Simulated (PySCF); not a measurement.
PySCF input (TPSS/def2-TZVPD):

```python
from pyscf import gto, scf, dft

mol = gto.M(
    atom='''
    Sn   -0.04620228   -0.01620624    0.40051657
    O     0.68891917   -1.35608434   -1.04901121
    H     1.40913635   -0.90247062   -1.49994953
    O    -0.48307532    1.45073937   -1.03879882
    H    -0.74577316    0.95554253   -1.82339883
    ''',
    basis='def2-tzvpd',
    ecp='def2-tzvp',
    charge=-1,
    spin=1,
    verbose=4,
)

mf = dft.UKS(mol, xc='tpss').density_fit(auxbasis='def2-universal-jkfit')
mf.grids.level = 3
mf.conv_tol = 1e-9
mf.max_cycle = 100
mf.max_memory = 1500
mf.kernel()
if not mf.converged:
    mf = mf.newton()
    mf.kernel(mf.make_rdm1())
for _ in range(2):
    mo, _, stable, _ = mf.stability(return_status=True)
    if stable:
        break
    mf.kernel(mf.make_rdm1(mo, mf.mo_occ))
mf.analyze()
```

Output:

```
ECP def2-tzvp not found for  H
ECP def2-tzvp not found for  O
PySCF version 2.14.0

[INPUT] verbose = 4
[INPUT] num. atoms = 5
[INPUT] num. electrons = 41
[INPUT] charge = -1
[INPUT] spin (= nelec alpha-beta = 2S) = 1
[INPUT] symmetry False subgroup None
[INPUT] Mole.unit = angstrom
[INPUT] Symbol           X                Y                Z      unit          X                Y                Z       unit  Magmom
[INPUT]  1 Sn    -0.046202280000  -0.016206240000   0.400516570000 AA   -0.087309655530  -0.030625355109   0.756866625650 Bohr   0.0
[INPUT]  2 O      0.688919170000  -1.356084340000  -1.049011210000 AA    1.301868553263  -2.562628004412  -1.982343888499 Bohr   0.0
[INPUT]  3 H      1.409136350000  -0.902470620000  -1.499949530000 AA    2.662881773669  -1.705422307266  -2.834493812370 Bohr   0.0
[INPUT]  4 O     -0.483075320000   1.450739370000  -1.038798820000 AA   -0.912880052337   2.741500087424  -1.963045268321 Bohr   0.0
[INPUT]  5 H     -0.745773160000   0.955542530000  -1.823398830000 AA   -1.409307023451   1.805713682074  -3.445724404552 Bohr   0.0

nuclear repulsion = 120.700924225629
number of shells = 56
number of NR pGTOs = 229
number of NR cGTOs = 154
basis = def2-tzvpd
ecp = def2-tzvp

******** <class 'pyscf.df.df_jk.DFUKS'> ********
method = DFUKS
initial guess = minao
damping factor = 0
level_shift factor = 0
DIIS = <class 'pyscf.scf.diis.CDIIS'>
diis_start_cycle = 1
diis_space = 8
diis_damp = 0
SCF conv_tol = 1e-09
SCF conv_tol_grad = None
SCF max_cycles = 100
direct_scf = False
number electrons alpha = 21  beta = 20
XC library pyscf.dft.libxc version 7.1.2
    S. Lehtola, C. Steigemann, M. J. T. Oliveira, and M. A. L. Marques,  SoftwareX 7, 1–5 (2018)
XC functionals = tpss
    J. Tao, J. P. Perdew, V. N. Staroverov, and G. E. Scuseria,  Phys. Rev. Lett. 91, 146401 (2003)
    J. P. Perdew, J. Tao, V. N. Staroverov, and G. E. Scuseria,  J. Chem. Phys. 120, 6898 (2004)
    J. Tao, J. P. Perdew, V. N. Staroverov, and G. E. Scuseria,  Phys. Rev. Lett. 91, 146401 (2003)
    J. P. Perdew, J. Tao, V. N. Staroverov, and G. E. Scuseria,  J. Chem. Phys. 120, 6898 (2004)
radial grids:
    Treutler-Ahlrichs [JCP 102, 346 (1995); DOI:10.1063/1.469408] (M4) radial grids

becke partition: Becke, JCP 88, 2547 (1988); DOI:10.1063/1.454033
pruning grids: <function nwchem_prune>
grids dens level: 3
symmetrized grids: False
atomic radii adjust function: <function treutler_atomic_radii_adjust>
small_rho_cutoff = 0
Set gradient conv threshold to 3.16228e-05
tot grids = 69744
init E= -329.256687508443
  alpha nocc = 21  HOMO = -0.624565894324007  LUMO = -0.543128287403018
  beta  nocc = 20  HOMO = -0.695494234349852  LUMO = -0.624565894324007
[...]
  beta  nocc = 20  HOMO = -0.0341831772498475  LUMO = 0.101660058362675
  HOMO = 0.0624053389575  LUMO = 0.101660058363  gap/eV = 1.06818
Extra cycle  E= -366.028687252004  delta_E= 3.51e-11  |g|= 2.07e-05  |ddm|= 6.86e-05
converged SCF energy = -366.028687252004  <S^2> = 0.75358905  2S+1 = 2.0035858
uhf_internal: lowest eigs of H = [0.55653871 0.55972057 0.56376728]
<class 'pyscf.df.df_jk.DFUKS'> wavefunction is stable in the internal stability analysis
**** SCF Summaries ****
Total Energy =                        -366.028687252003522
Nuclear Repulsion Energy =             120.700924225628526
One-electron Energy =                 -834.689374895692708
Two-electron Energy =                  347.959763418060675
Two-electron Coulomb Energy =          384.061025886735194
DFT Exchange-Correlation Energy =      -36.101262468674527
HOMO-LUMO gap [eV] =                     1.068175322841391
**** MO energy ****
                             alpha | beta                alpha | beta
MO #1   energy= -18.6714510831631  | -18.6707752931175  occ= 1 | 1
MO #2   energy= -18.6687941377853  | -18.6675462276418  occ= 1 | 1
MO #3   energy= -4.70603880420879  | -4.70504915251973  occ= 1 | 1
MO #4   energy= -3.07871968500761  | -3.07848488428667  occ= 1 | 1
MO #5   energy= -3.07756549988284  | -3.075418247055    occ= 1 | 1
MO #6   energy= -3.07557565652183  | -3.07499080843746  occ= 1 | 1
MO #7   energy= -0.739619419059483 | -0.739044901781989 occ= 1 | 1
MO #8   energy= -0.730227747044497 | -0.726887782790593 occ= 1 | 1
MO #9   energy= -0.721321332694325 | -0.719189386959768 occ= 1 | 1
MO #10  energy= -0.719453582072543 | -0.717834220733193 occ= 1 | 1
MO #11  energy= -0.718648260858335 | -0.715276306648247 occ= 1 | 1
MO #12  energy= -0.687230284779996 | -0.684158766947231 occ= 1 | 1
MO #13  energy= -0.667485928846098 | -0.666064941592477 occ= 1 | 1
MO #14  energy= -0.244879467487404 | -0.237561189466902 occ= 1 | 1
MO #15  energy= -0.210949134937717 | -0.20907156524412  occ= 1 | 1
MO #16  energy= -0.159868207825763 | -0.15297513808429  occ= 1 | 1
MO #17  energy= -0.0876181304788061 | -0.0843178284303735 occ= 1 | 1
MO #18  energy= -0.0730583318467477 | -0.0677648870753776 occ= 1 | 1
MO #19  energy= -0.0548295479778966 | -0.051692582594399 occ= 1 | 1
MO #20  energy= -0.0428654601939301 | -0.0341831772498475 occ= 1 | 1
MO #21  energy= 0.0624053389574861 | 0.101660058362675  occ= 1 | 0
MO #22  energy= 0.118457485307648  | 0.121683156283429  occ= 0 | 0
MO #23  energy= 0.126382229810175  | 0.132219895310845  occ= 0 | 0
MO #24  energy= 0.137942871636093  | 0.144130774502877  occ= 0 | 0
MO #25  energy= 0.173177731267073  | 0.17469295546105   occ= 0 | 0
MO #26  energy= 0.177674125499754  | 0.184976088109497  occ= 0 | 0
MO #27  energy= 0.187407885059548  | 0.191091743994509  occ= 0 | 0
MO #28  energy= 0.197349014241019  | 0.200341367805787  occ= 0 | 0
MO #29  energy= 0.203109312924592  | 0.211855046549057  occ= 0 | 0
MO #30  energy= 0.20556088208841   | 0.217416788597259  occ= 0 | 0
MO #31  energy= 0.228011825047315  | 0.233337323751031  occ= 0 | 0
MO #32  energy= 0.231179353662479  | 0.235718222333557  occ= 0 | 0
MO #33  energy= 0.240754925369446  | 0.245560429827182  occ= 0 | 0
MO #34  energy= 0.247669990352932  | 0.250455215809212  occ= 0 | 0
MO #35  energy= 0.249075925937854  | 0.251026530594359  occ= 0 | 0
MO #36  energy= 0.286177303692703  | 0.290598031838823  occ= 0 | 0
MO #37  energy= 0.291852291645487  | 0.297496275945535  occ= 0 | 0
MO #38  energy= 0.29470038432437   | 0.298065911481555  occ= 0 | 0
MO #39  energy= 0.309346826672563  | 0.31390641547513   occ= 0 | 0
MO #40  energy= 0.319500713506165  | 0.323238768316501  occ= 0 | 0
MO #41  energy= 0.367558842750498  | 0.369406823746687  occ= 0 | 0
MO #42  energy= 0.385973045146159  | 0.389824059347467  occ= 0 | 0
MO #43  energy= 0.396794194744092  | 0.401170920282374  occ= 0 | 0
MO #44  energy= 0.402452105166943  | 0.405285828865732  occ= 0 | 0
MO #45  energy= 0.415715528746874  | 0.420171408281897  occ= 0 | 0
MO #46  energy= 0.436952537774306  | 0.445819612146064  occ= 0 | 0
MO #47  energy= 0.439459877668354  | 0.4509783665685    occ= 0 | 0
MO #48  energy= 0.451910634655423  | 0.457676533786354  occ= 0 | 0
MO #49  energy= 0.457628221330892  | 0.476329549783999  occ= 0 | 0
MO #50  energy= 0.477157123637637  | 0.488701523828822  occ= 0 | 0
MO #51  energy= 0.494188277960411  | 0.499227687529577  occ= 0 | 0
MO #52  energy= 0.505146051534041  | 0.515496481100131  occ= 0 | 0
MO #53  energy= 0.534722849758303  | 0.541471559679167  occ= 0 | 0
MO #54  energy= 0.560794057071728  | 0.564824079020635  occ= 0 | 0
MO #55  energy= 0.589067147071575  | 0.591356259775033  occ= 0 | 0
MO #56  energy= 0.608241470485056  | 0.611301603358812  occ= 0 | 0
MO #57  energy= 0.615916804456255  | 0.61969862874152   occ= 0 | 0
MO #58  energy= 0.635084079091554  | 0.638047970966791  occ= 0 | 0
MO #59  energy= 0.650087829531714  | 0.650664147785951  occ= 0 | 0
MO #60  energy= 0.671899519634763  | 0.676377796995119  occ= 0 | 0
MO #61  energy= 0.705299855533492  | 0.709833151565753  occ= 0 | 0
MO #62  energy= 0.723555308641175  | 0.726699585319986  occ= 0 | 0
MO #63  energy= 0.732869361229318  | 0.734982906373236  occ= 0 | 0
MO #64  energy= 0.768084461325433  | 0.776592256699953  occ= 0 | 0
MO #65  energy= 0.812166604291846  | 0.815959684193668  occ= 0 | 0
MO #66  energy= 0.839241236109235  | 0.843513363582304  occ= 0 | 0
MO #67  energy= 0.867842487233442  | 0.869931360630694  occ= 0 | 0
MO #68  energy= 0.889074317584945  | 0.90063853374865   occ= 0 | 0
MO #69  energy= 0.903566422722744  | 0.914283828142396  occ= 0 | 0
MO #70  energy= 0.91093220477692   | 0.918588146014651  occ= 0 | 0
MO #71  energy= 0.942117703833315  | 0.951082042674303  occ= 0 | 0
MO #72  energy= 0.952814681469875  | 0.96059780617376   occ= 0 | 0
MO #73  energy= 0.988639602639729  | 0.994778911107321  occ= 0 | 0
MO #74  energy= 1.04285788551336   | 1.04873526268747   occ= 0 | 0
MO #75  energy= 1.06607290138019   | 1.06762829567702   occ= 0 | 0
MO #76  energy= 1.08848342437646   | 1.09327270358211   occ= 0 | 0
MO #77  energy= 1.13408178373488   | 1.1350318248498    occ= 0 | 0
MO #78  energy= 1.14225631070885   | 1.15124161371251   occ= 0 | 0
MO #79  energy= 1.15344798646667   | 1.16012484550318   occ= 0 | 0
MO #80  energy= 1.15986120774047   | 1.16512704150123   occ= 0 | 0
MO #81  energy= 1.18809804759863   | 1.19362367347981   occ= 0 | 0
MO #82  energy= 1.20407252108171   | 1.21463393171884   occ= 0 | 0
MO #83  energy= 1.25162872857184   | 1.25636932606709   occ= 0 | 0
MO #84  energy= 1.26756573962611   | 1.27079276843497   occ= 0 | 0
MO #85  energy= 1.36051899352933   | 1.37034077283885   occ= 0 | 0
MO #86  energy= 1.393289035703     | 1.404743173861     occ= 0 | 0
MO #87  energy= 1.40732429956588   | 1.41763150944355   occ= 0 | 0
MO #88  energy= 1.43311518413925   | 1.43757120050444   occ= 0 | 0
MO #89  energy= 1.45365022636961   | 1.45565519282656   occ= 0 | 0
MO #90  energy= 1.73394930253717   | 1.73499444180902   occ= 0 | 0
MO #91  energy= 1.77244368773377   | 1.7734549162335    occ= 0 | 0
MO #92  energy= 1.81842822745212   | 1.82046975522189   occ= 0 | 0
MO #93  energy= 1.85847851068915   | 1.86011349873375   occ= 0 | 0
MO #94  energy= 1.9396305844483    | 1.94167767449548   occ= 0 | 0
MO #95  energy= 1.94791874605675   | 1.95105748753701   occ= 0 | 0
MO #96  energy= 1.96593859230119   | 1.96734471534364   occ= 0 | 0
MO #97  energy= 2.02651595999807   | 2.02846834066782   occ= 0 | 0
MO #98  energy= 2.11976866146461   | 2.12258335517218   occ= 0 | 0
MO #99  energy= 2.29124014855421   | 2.29309356267851   occ= 0 | 0
MO #100 energy= 2.30575163318605   | 2.30694438068512   occ= 0 | 0
MO #101 energy= 2.32175471750278   | 2.32368066629367   occ= 0 | 0
MO #102 energy= 2.40564702813261   | 2.40689168243597   occ= 0 | 0
MO #103 energy= 2.4168091315927    | 2.41827417691577   occ= 0 | 0
MO #104 energy= 2.52243423961374   | 2.52575520026282   occ= 0 | 0
[...]
```
